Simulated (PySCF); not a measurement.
**Computed vibrations of [Hf(CN)3]+**

[Hf(CN)3]+ (singlet). PySCF 2.14.0, RKS PBE0, Hf def2-SVP with ECP60, C def2-SVP, N def2-SVP; non-relativistic Hamiltonian with scalar-relativistic core potentials where named; density fitting; no spin-orbit coupling. Central differences of gradients.

```xyz
7

Hf    0.0000    0.0000    0.0000
C     2.1365    0.0000    0.0000
N     3.3063    0.0000    0.0000
C    -1.0682    1.8503    0.0000
N    -1.6531    2.8633    0.0000
C    -1.0683   -1.8503    0.0000
N    -1.6531   -2.8633    0.0000
```

Run from Python with OMP_NUM_THREADS=2. Where DIIS fails, smearing, a level shift and second-order steps follow.
It took 38 s on 2 threads of Arm Neoverse V1, on a shared host.

(1) What are the harmonic wavenumbers and infrared intensities?

(2) Is this a minimum?

Results:

(1) Modes are labelled in D3h; negative numbers are unstable modes, those under 60 cm⁻¹ near the noise; a finer grid moves soft modes by up to 10 cm⁻¹.
```
cm⁻¹  km/mol  symmetry
-105       –      a2''
  55     3.6        e'
  55     3.6        e'
  90     0.0      a2''
 140     0.0       e''
 140     0.0       e''
 157     0.0       a2'
 267     0.6        e'
 267     0.6        e'
 439     0.0       a1'
 468   111.1        e'
 468   111.1        e'
2261   518.4        e'
2261   518.4        e'
2278     0.0       a1'
```

(2) No: 1 unstable; the lowest moves the atoms so:
```
Hf   0.00  0.00 -0.15
C    0.00  0.00  0.53
N    0.00  0.00  0.20
C    0.00  0.00  0.53
N    0.00  0.00  0.20
C    0.00  0.00  0.53
N    0.00  0.00  0.20
```
